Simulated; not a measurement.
Reactions of CH6N2Si, SMILES `N=C(N)[SiH3]`.

Gas-phase electronic energies from the program, PBE0-D4/def2-TZVP geometries. CCSD(T)/CBS is the MP2 limit (def2-TZVPP, def2-QZVPP) plus CCSD(T) − MP2 in def2-TZVPP, frozen cores. This one scheme is used for every species. Functionals use def2-TZVPP. B3LYP here is the variant with VWN-RPA as its local correlation; programs differ in this. Elements past krypton have def2 core potentials. For Ga, Ge, Te outer-core shells are correlated without core-valence functions, which leaves a few kJ/mol of doubt a bond. Scalar relativity is left out up to krypton. Each species was taken in one conformer, which may not be the lowest. Close contacts that the SMILES don't draw, and that count in the energies: Ga···O 2.21 Å in `OB[NH][GaH2]`.

| reaction | B3LYP-D4 (eV) | B2PLYP (eV) | ωB97X-V (eV) | CCSD(T)/CBS(def2) (eV) |
| --- | --- | --- | --- | --- |
| `N=C(N)[SiH3]` + `CC` → `CCC(=N)N` + SiH₄ | 0.04 | 0.03 | -0.03 | -0.01 |
| `N=C(N)[SiH3]` + H–F → `N=C(F)[SiH3]` + NH₃ | 0.20 | 0.18 | 0.16 | 0.25 |
| `N=C(N)[SiH3]` + `BS` → `BSC(=N)[SiH3]` + NH₃ | 0.13 | 0.16 | 0.18 | 0.04 |
| `N=C(N)[SiH3]` + `OB[NH][GaH2]` → `OBN[SiH3]` + `N=[C](N)[GaH2]` | -0.20 | -0.17 | -0.14 | -0.15 |
| `N=C(N)[SiH3]` + `B[CH2][GeH2][Cl]` → `N=C(N)[SiH2]Cl` + `B[CH2][GeH3]` | -0.31 | -0.29 | -0.30 | -0.32 |
| `N=C(N)[SiH3]` → `C=N[SiH2]N` | -1.07 | -1.14 | -1.07 | -1.18 |
| `N=C(N)[SiH3]` + H₂Te → `N=C(N)[TeH]` + SiH₄ | 0.02 | 0.03 | 0.09 | 0.03 |
| `N=C(N)[SiH3]` + `CC[O][GeH]([F])[F]` → `[F][GeH]([F])[O][SiH3]` + `CCC(=N)N` | -1.83 | -1.89 | -1.88 | -1.93 |
| `N=C(N)[SiH3]` → `N[SiH]1CN1` | -0.50 | -0.58 | -0.65 | -0.70 |
| `N=C(N)[SiH3]` + `NC1=NCC1` → `N=C(N)[SiH2]N` + `C1=NCC1` | -0.54 | -0.58 | -0.55 | -0.66 |

Largest T1 diagnostic: 0.015, for `BSC(=N)[SiH3]`.

Wall-clock times of runs on species here (2 to 13 atoms): PBE0-D4/def2-TZVPP single point (24 runs), 0.15 to 17 s each on 2 to 4 threads, plus one NVIDIA H100 GPU for one of the runs; PBE0-D4/def2-TZVP vibrational analysis (18 runs), 1.2 s to 11 min each on 2 to 4 threads, plus one NVIDIA H100 GPU for one of the runs. They ran on various AMD EPYC, Arm Neoverse and Intel Xeon processors (where recorded). Some hosts and some GPUs were shared with other jobs. The program was a development build.
